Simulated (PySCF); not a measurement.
PySCF job for C₃H₅O₃, SMILES [CH2]OC(=O)OC, multiplicity 2, PBE/def2-TZVP. The structure is a stationary point at PBE0-D3(BJ)/def2-SVP. The isomer is the one that the SMILES or the coordinates give; other isomers of the formula were not compared.

```python
import numpy as np
from pyscf import gto, scf, dft, lo
from pyscf.data import radii
from pyscf.prop.polarizability import uks as pol

mol = gto.M(
    atom='''
    C     2.35444734   -0.03746124    0.06258922
    O     1.14264841   -0.03794911    0.67730093
    C     0.04719443    0.00384033   -0.09754468
    O     0.03866964    0.06760675   -1.29487721
    O    -1.01121175   -0.03578820    0.69653062
    C    -2.26322202    0.00413881    0.03532072
    H     3.19162154    0.05368437    0.74976035
    H     2.38572588    0.13082862   -1.01315313
    H    -2.37426079   -0.85206919   -0.64619950
    H    -3.02440399   -0.03785949    0.82252816
    H    -2.37005145    0.93135285   -0.54676203
    ''',
    basis='def2-TZVP',
    charge=0,
    spin=1,
    max_memory=1600,
    verbose=4,
)
mf = dft.UKS(mol, xc='pbe').density_fit(auxbasis='def2-universal-jkfit')
mf.grids.level = 3
mf.conv_tol = 1e-10
mf.max_cycle = 100
mf.kernel()
fine, coarse = mf.grids, dft.Grids(mol).set(level=1).build(with_non0tab=True)
for _ in range(3):  # follow internal instabilities
    mf.grids = coarse
    mo, _, stable, _ = mf.stability(return_status=True, nroots=4)
    mf.grids = fine
    if stable:
        break
    mf.kernel(mf.make_rdm1(mo, mf.mo_occ))
mf.analyze()

# [left out here: the lines that compute and print the populations, bond orders and multipoles]
```

Log of the run:

```
[...]
spin_pop of  10 H 2px       0.00000
spin_pop of  10 H 2py       0.00000
spin_pop of  10 H 2pz       0.00000
 ** Mulliken Spin Density (per atom)  **
spin density of  0 C =      0.89827
spin density of  1 O =      0.07402
spin density of  2 C =      0.03060
spin density of  3 O =      0.02354
spin density of  4 O =      0.01818
spin density of  5 C =     -0.00125
spin density of  6 H =     -0.02344
spin density of  7 H =     -0.02245
spin density of  8 H =      0.00127
spin density of  9 H =     -0.00005
spin density of  10 H =      0.00131
 ** Mulliken pop alpha/beta on meta-lowdin orthogonal AOs **
 ** Mulliken pop       alpha | beta **
pop of  0 C 1s        0.99992 | 0.99993
pop of  0 C 2s        0.55141 | 0.50726
pop of  0 C 3s        0.00264 | 0.00249
pop of  0 C 4s        0.00051 | 0.00041
pop of  0 C 5s        0.00006 | 0.00005
pop of  0 C 2px       0.43129 | 0.41887
pop of  0 C 2py       0.95173 | 0.14151
pop of  0 C 2pz       0.55089 | 0.53264
pop of  0 C 3px       0.00409 | 0.00405
pop of  0 C 3py       0.01303 | 0.00032
pop of  0 C 3pz       0.00360 | 0.00377
pop of  0 C 4px       0.00035 | 0.00037
pop of  0 C 4py       0.00087 | 0.00006
pop of  0 C 4pz       0.00030 | 0.00027
pop of  0 C 3dxy      0.00150 | 0.00083
pop of  0 C 3dyz      0.00040 | 0.00036
pop of  0 C 3dz^2     0.00079 | 0.00115
pop of  0 C 3dxz      0.00122 | 0.00116
pop of  0 C 3dx2-y2    0.00092 | 0.00162
pop of  0 C 4dxy      0.00021 | 0.00002
pop of  0 C 4dyz      0.00006 | 0.00002
pop of  0 C 4dz^2     0.00014 | 0.00016
pop of  0 C 4dxz      0.00026 | 0.00027
pop of  0 C 4dx2-y2    0.00005 | 0.00004
pop of  0 C 4f-3      0.00007 | 0.00015
pop of  0 C 4f-2      0.00001 | 0.00001
pop of  0 C 4f-1      0.00007 | 0.00006
pop of  0 C 4f+0      0.00034 | 0.00037
pop of  0 C 4f+1      0.00007 | 0.00007
pop of  0 C 4f+2      0.00031 | 0.00041
pop of  0 C 4f+3      0.00016 | 0.00033
pop of  1 O 1s        0.99996 | 0.99996
pop of  1 O 2s        0.78576 | 0.78427
pop of  1 O 3s        0.00265 | 0.00255
pop of  1 O 4s        0.00044 | 0.00046
pop of  1 O 5s        0.00003 | 0.00003
pop of  1 O 2px       0.62672 | 0.63441
pop of  1 O 2py       0.88442 | 0.80226
pop of  1 O 2pz       0.84062 | 0.84420
pop of  1 O 3px       0.00377 | 0.00372
pop of  1 O 3py       0.00169 | 0.00096
pop of  1 O 3pz       0.00209 | 0.00206
pop of  1 O 4px       0.00015 | 0.00013
pop of  1 O 4py       0.00039 | 0.00013
pop of  1 O 4pz       0.00019 | 0.00020
pop of  1 O 3dxy      0.00069 | 0.00008
pop of  1 O 3dyz      0.00115 | 0.00119
pop of  1 O 3dz^2     0.00111 | 0.00111
pop of  1 O 3dxz      0.00209 | 0.00212
pop of  1 O 3dx2-y2    0.00105 | 0.00112
pop of  1 O 4dxy      0.00002 | 0.00002
pop of  1 O 4dyz      0.00007 | 0.00007
pop of  1 O 4dz^2     0.00009 | 0.00009
pop of  1 O 4dxz      0.00012 | 0.00011
pop of  1 O 4dx2-y2    0.00014 | 0.00014
pop of  1 O 4f-3      0.00014 | 0.00013
pop of  1 O 4f-2      0.00000 | 0.00000
pop of  1 O 4f-1      0.00001 | 0.00001
pop of  1 O 4f+0      0.00008 | 0.00007
pop of  1 O 4f+1      0.00003 | 0.00003
pop of  1 O 4f+2      0.00027 | 0.00028
pop of  1 O 4f+3      0.00014 | 0.00016
pop of  2 C 1s        0.99993 | 0.99993
pop of  2 C 2s        0.39495 | 0.39389
pop of  2 C 3s        0.00543 | 0.00539
pop of  2 C 4s        0.00062 | 0.00063
pop of  2 C 5s        0.00016 | 0.00016
pop of  2 C 2px       0.40933 | 0.40967
pop of  2 C 2py       0.45877 | 0.43018
pop of  2 C 2pz       0.41040 | 0.41043
pop of  2 C 3px       0.00433 | 0.00429
pop of  2 C 3py       0.00217 | 0.00203
pop of  2 C 3pz       0.01169 | 0.01170
pop of  2 C 4px       0.00092 | 0.00094
pop of  2 C 4py       0.00022 | 0.00007
pop of  2 C 4pz       0.00076 | 0.00076
pop of  2 C 3dxy      0.00236 | 0.00210
pop of  2 C 3dyz      0.00366 | 0.00290
pop of  2 C 3dz^2     0.00111 | 0.00112
pop of  2 C 3dxz      0.00260 | 0.00261
pop of  2 C 3dx2-y2    0.00109 | 0.00114
pop of  2 C 4dxy      0.00001 | 0.00001
pop of  2 C 4dyz      0.00011 | 0.00007
pop of  2 C 4dz^2     0.00045 | 0.00045
pop of  2 C 4dxz      0.00055 | 0.00055
pop of  2 C 4dx2-y2    0.00008 | 0.00008
pop of  2 C 4f-3      0.00020 | 0.00021
pop of  2 C 4f-2      0.00007 | 0.00002
pop of  2 C 4f-1      0.00031 | 0.00026
pop of  2 C 4f+0      0.00078 | 0.00078
pop of  2 C 4f+1      0.00031 | 0.00031
pop of  2 C 4f+2      0.00043 | 0.00045
pop of  2 C 4f+3      0.00039 | 0.00040
pop of  3 O 1s        0.99996 | 0.99996
pop of  3 O 2s        0.84126 | 0.84104
pop of  3 O 3s        0.00483 | 0.00482
pop of  3 O 4s        0.00023 | 0.00023
pop of  3 O 5s        0.00004 | 0.00004
pop of  3 O 2px       0.89310 | 0.89359
pop of  3 O 2py       0.75285 | 0.72937
pop of  3 O 2pz       0.73820 | 0.73856
pop of  3 O 3px       0.00230 | 0.00230
pop of  3 O 3py       0.00177 | 0.00110
pop of  3 O 3pz       0.00095 | 0.00095
pop of  3 O 4px       0.00016 | 0.00016
pop of  3 O 4py       0.00007 | 0.00006
pop of  3 O 4pz       0.00010 | 0.00010
pop of  3 O 3dxy      0.00004 | 0.00004
pop of  3 O 3dyz      0.00173 | 0.00174
pop of  3 O 3dz^2     0.00454 | 0.00454
pop of  3 O 3dxz      0.00154 | 0.00154
pop of  3 O 3dx2-y2    0.00002 | 0.00002
pop of  3 O 4dxy      0.00001 | 0.00001
pop of  3 O 4dyz      0.00007 | 0.00006
pop of  3 O 4dz^2     0.00032 | 0.00031
pop of  3 O 4dxz      0.00009 | 0.00009
pop of  3 O 4dx2-y2    0.00000 | 0.00000
pop of  3 O 4f-3      0.00000 | 0.00000
pop of  3 O 4f-2      0.00001 | 0.00001
pop of  3 O 4f-1      0.00011 | 0.00011
pop of  3 O 4f+0      0.00039 | 0.00040
pop of  3 O 4f+1      0.00009 | 0.00009
pop of  3 O 4f+2      0.00001 | 0.00001
pop of  3 O 4f+3      0.00000 | 0.00000
pop of  4 O 1s        0.99996 | 0.99996
pop of  4 O 2s        0.79489 | 0.79473
pop of  4 O 3s        0.00269 | 0.00269
pop of  4 O 4s        0.00040 | 0.00041
pop of  4 O 5s        0.00003 | 0.00003
pop of  4 O 2px       0.62304 | 0.62327
pop of  4 O 2py       0.88759 | 0.86933
pop of  4 O 2pz       0.83171 | 0.83179
pop of  4 O 3px       0.00346 | 0.00346
pop of  4 O 3py       0.00200 | 0.00200
pop of  4 O 3pz       0.00185 | 0.00185
pop of  4 O 4px       0.00015 | 0.00015
pop of  4 O 4py       0.00017 | 0.00014
pop of  4 O 4pz       0.00020 | 0.00020
pop of  4 O 3dxy      0.00020 | 0.00013
pop of  4 O 3dyz      0.00114 | 0.00113
pop of  4 O 3dz^2     0.00123 | 0.00122
pop of  4 O 3dxz      0.00210 | 0.00211
pop of  4 O 3dx2-y2    0.00096 | 0.00098
pop of  4 O 4dxy      0.00004 | 0.00003
pop of  4 O 4dyz      0.00006 | 0.00006
pop of  4 O 4dz^2     0.00010 | 0.00010
pop of  4 O 4dxz      0.00010 | 0.00010
pop of  4 O 4dx2-y2    0.00012 | 0.00012
pop of  4 O 4f-3      0.00011 | 0.00011
pop of  4 O 4f-2      0.00001 | 0.00001
pop of  4 O 4f-1      0.00001 | 0.00001
pop of  4 O 4f+0      0.00006 | 0.00006
pop of  4 O 4f+1      0.00003 | 0.00003
pop of  4 O 4f+2      0.00025 | 0.00025
pop of  4 O 4f+3      0.00012 | 0.00013
pop of  5 C 1s        0.99993 | 0.99993
pop of  5 C 2s        0.51405 | 0.51424
pop of  5 C 3s        0.00196 | 0.00196
pop of  5 C 4s        0.00058 | 0.00058
pop of  5 C 5s        0.00004 | 0.00004
pop of  5 C 2px       0.41970 | 0.42042
pop of  5 C 2py       0.58116 | 0.58148
pop of  5 C 2pz       0.53917 | 0.53939
pop of  5 C 3px       0.00344 | 0.00344
pop of  5 C 3py       0.00163 | 0.00157
pop of  5 C 3pz       0.00294 | 0.00294
pop of  5 C 4px       0.00026 | 0.00026
pop of  5 C 4py       0.00017 | 0.00016
pop of  5 C 4pz       0.00018 | 0.00018
pop of  5 C 3dxy      0.00103 | 0.00093
pop of  5 C 3dyz      0.00082 | 0.00079
pop of  5 C 3dz^2     0.00058 | 0.00058
pop of  5 C 3dxz      0.00111 | 0.00111
pop of  5 C 3dx2-y2    0.00113 | 0.00113
pop of  5 C 4dxy      0.00002 | 0.00001
pop of  5 C 4dyz      0.00008 | 0.00008
pop of  5 C 4dz^2     0.00008 | 0.00008
pop of  5 C 4dxz      0.00025 | 0.00025
pop of  5 C 4dx2-y2    0.00008 | 0.00008
pop of  5 C 4f-3      0.00001 | 0.00001
pop of  5 C 4f-2      0.00002 | 0.00002
pop of  5 C 4f-1      0.00002 | 0.00002
pop of  5 C 4f+0      0.00004 | 0.00004
pop of  5 C 4f+1      0.00011 | 0.00011
pop of  5 C 4f+2      0.00088 | 0.00088
pop of  5 C 4f+3      0.00009 | 0.00009
pop of  6 H 1s        0.41178 | 0.43571
pop of  6 H 2s        0.00302 | 0.00318
pop of  6 H 3s        0.00162 | 0.00150
pop of  6 H 2px       0.00029 | 0.00033
pop of  6 H 2py       0.00062 | 0.00002
pop of  6 H 2pz       0.00017 | 0.00021
pop of  7 H 1s        0.41252 | 0.43538
pop of  7 H 2s        0.00304 | 0.00326
pop of  7 H 3s        0.00178 | 0.00167
pop of  7 H 2px       0.00013 | 0.00013
pop of  7 H 2py       0.00059 | 0.00002
pop of  7 H 2pz       0.00043 | 0.00049
pop of  8 H 1s        0.43239 | 0.43112
pop of  8 H 2s        0.00257 | 0.00257
pop of  8 H 3s        0.00149 | 0.00149
pop of  8 H 2px       0.00009 | 0.00008
pop of  8 H 2py       0.00023 | 0.00022
pop of  8 H 2pz       0.00020 | 0.00019
pop of  9 H 1s        0.42677 | 0.42682
pop of  9 H 2s        0.00263 | 0.00263
pop of  9 H 3s        0.00143 | 0.00143
pop of  9 H 2px       0.00022 | 0.00022
pop of  9 H 2py       0.00003 | 0.00003
pop of  9 H 2pz       0.00020 | 0.00020
pop of  10 H 1s        0.43258 | 0.43127
pop of  10 H 2s        0.00256 | 0.00257
pop of  10 H 3s        0.00149 | 0.00149
pop of  10 H 2px       0.00008 | 0.00008
pop of  10 H 2py       0.00026 | 0.00026
pop of  10 H 2pz       0.00016 | 0.00016
In total            24.00000 | 23.00000
 [note: PySCF takes these on meta-Lowdin orbitals]
 ** Mulliken atomic charges   ( Nelec_alpha | Nelec_beta ) **
charge of  0C =     -0.13629  (     3.51728      2.61901 )
charge of  1O =     -0.23816  (     4.15609      4.08207 )
charge of  2C =      0.60229  (     2.71416      2.68355 )
charge of  3O =     -0.46603  (     4.24478      4.22125 )
charge of  4O =     -0.29136  (     4.15477      4.13659 )
charge of  5C =     -0.14434  (     3.07154      3.07279 )
charge of  6H =      0.14156  (     0.41750      0.44094 )
charge of  7H =      0.14055  (     0.41850      0.44095 )
charge of  8H =      0.12736  (     0.43696      0.43569 )
charge of  9H =      0.13738  (     0.43128      0.43133 )
charge of  10H =      0.12704  (     0.43714      0.43582 )
Dipole moment(X, Y, Z, Debye): -0.86087,  0.17556,  0.72270
Mulliken charges [-0.1936 -0.1426  0.3462 -0.3087 -0.1854 -0.2179  0.1418  0.1504  0.1359
  0.1383  0.1355] spin [ 9.465e-01  4.960e-02  3.230e-02  2.290e-02  1.760e-02 -1.400e-03
 -3.570e-02 -3.470e-02  1.500e-03 -1.000e-04  1.500e-03]
lowdin charges [-0.2914  0.3233 -0.6793  0.1187  0.2853 -0.3249  0.1066  0.109   0.1172
  0.1183  0.117 ] spin [ 8.136e-01  9.830e-02  4.310e-02  1.830e-02  1.800e-02  1.500e-03
  2.600e-03  2.900e-03  8.000e-04 -1.000e-04  8.000e-04]
meta_lowdin charges [-0.1363 -0.2382  0.6023 -0.466  -0.2914 -0.1443  0.1416  0.1406  0.1274
  0.1374  0.127 ] spin [ 0.8983  0.074   0.0306  0.0235  0.0182 -0.0013 -0.0234 -0.0224  0.0013
 -0.      0.0013]
bond order C1-O2: Mayer 1.076, Wiberg (Lowdin) 1.679
bond order C1-C3: Mayer 0.046, Wiberg (Lowdin) 0.258
bond order O2-C3: Mayer 1.149, Wiberg (Lowdin) 1.598
bond order O2-O4: Mayer 0.038, Wiberg (Lowdin) 0.163
bond order C3-O4: Mayer 1.982, Wiberg (Lowdin) 2.648
bond order O2-O5: Mayer -0.021, Wiberg (Lowdin) 0.134
bond order C3-O5: Mayer 1.236, Wiberg (Lowdin) 1.709
bond order O4-O5: Mayer 0.051, Wiberg (Lowdin) 0.177
bond order C3-C6: Mayer 0.024, Wiberg (Lowdin) 0.219
bond order O5-C6: Mayer 0.929, Wiberg (Lowdin) 1.417
bond order C1-H7: Mayer 0.957, Wiberg (Lowdin) 0.962
bond order C1-H8: Mayer 0.946, Wiberg (Lowdin) 0.949
bond order C6-H9: Mayer 0.965, Wiberg (Lowdin) 0.930
bond order C6-H10: Mayer 0.960, Wiberg (Lowdin) 0.932
bond order C6-H11: Mayer 0.966, Wiberg (Lowdin) 0.930
dipole / D [-0.8609  0.1756  0.7227] traceless quadrupole (Buckingham) / D A [[11.0788  0.9268  0.4849]
 [ 0.9268 -2.4128  0.3097]
 [ 0.4849  0.3097 -8.6661]]
ESP charges [-0.3832 -0.2497  0.9732 -0.5623 -0.3792 -0.1651  0.2231  0.1881  0.1074
  0.1447  0.103 ]
Isotropic polarizability 49.9985710559
Polarizability anisotropy 31.7746833003
```

The calculation finished and met its thresholds.
